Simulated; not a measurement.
Cl$_{2}$Se, charge +1, doublet, geometry from GFN2-xTB (a state made from the parent by changing its charge; the spin is typed, not shown lowest), atoms displaced at random by about 0.05 Å a coordinate.

Input for the program:
Input:
```yaml
crystal:
  periodic: [false, false, false]
  atoms:
    - {symbol: Se, position_ang: [-0.03464910, 0.03119263, 0.56749345]}
    - {symbol: Cl, position_ang: [0.99761127, 1.33220783, -0.63292436]}
    - {symbol: Cl, position_ang: [-1.06720656, -1.25922728, -0.69119043]}
basis:
  gaussian:
    orbitals: pcseg-1.json
hamiltonian:
  xc: hf
total_charge: 1
magnetization: {spin_polarized: true, initial_magnetization: 1}
relax: {}
```
The basis file holds pcseg-1 in the JSON format of the Basis Set Exchange.

Task: What is the computed number of basis functions (HF/pcseg-1)?

Result: 63

Task: Give the <S^2> at the level HF/pcseg-1.

Result: 0.763

Task: Give the total energy at the end of the optimisation at the level HF/pcseg-1.

Result: -3318.1204 Eh

Task: What is the computed Mulliken (on the basis functions themselves) charges in atom order (HF/pcseg-1)?

Result: Se1 0.62, Cl2 0.19, Cl3 0.19
